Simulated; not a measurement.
A structure relaxed at PBE0-D4/def2-TZVP, charge 0, multiplicity 1:

```xyz
9

F     0.0131   -0.3578   -1.6323
C    -0.2589    0.3302   -0.4905
Sb   -1.0020   -1.0935    1.0773
C     0.9095    1.0392    0.0421
Se    2.5761    0.8118   -0.4268
Br    0.3638    2.2695    1.3997
H    -1.0960    1.0129   -0.6673
H     0.3695   -2.0768    0.8257
H    -1.8749   -1.9355   -0.1279
```

Task: Give its formula and SMILES.

Result: C2H3BrFSbSe, `F[CH]([SbH2])C(=[Se])Br`.

Task: Summarise the bond lengths by kind.

Result: 1 × C–F 1.361 Å; 1 × C–Sb 2.244 Å; 1 × C–C 1.467 Å; 1 × C–H 1.095 Å; 2 × H–Sb 1.706 to 1.710 Å; 1 × C–Se 1.746 Å; 1 × Br–C 1.912 Å.

Program: an electronic-structure code.

Wall-clock times of runs on this molecule (9 atoms): PBE0-D4/def2-TZVP relaxation, 5.9 min; PBE0-D4/def2-TZVP vibrational analysis, 7.5 min. They ran on 4 threads (processor not recorded). The program was a development build.
